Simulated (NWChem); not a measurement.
```json
[
 {"": "A", "SMILES": "CBBr", "formula": "CH4BBr", "geometry optimised at": "PBE0/def2-SVP"},
 {"": "B", "SMILES": "CBI", "formula": "CH4BI", "geometry optimised at": "PBE0/def2-SVP"},
 {"": "C", "SMILES": "CBCl", "formula": "CH4BCl", "geometry optimised at": "PBE0/def2-SVP"},
 {"": "D", "SMILES": "[F][GeH]([F])[F]", "formula": "GeHF3", "geometry optimised at": "PBE0/def2-SVP"}
]
```

Task: Rank by static isotropic polarisability, lowest first, as NWChem gives it at CAM-B3LYP/def2-SVPD; def2 core potentials past Kr.

Result: D (28.1 bohr³), C (42.1 bohr³), A (49.7 bohr³), B (63.2 bohr³)
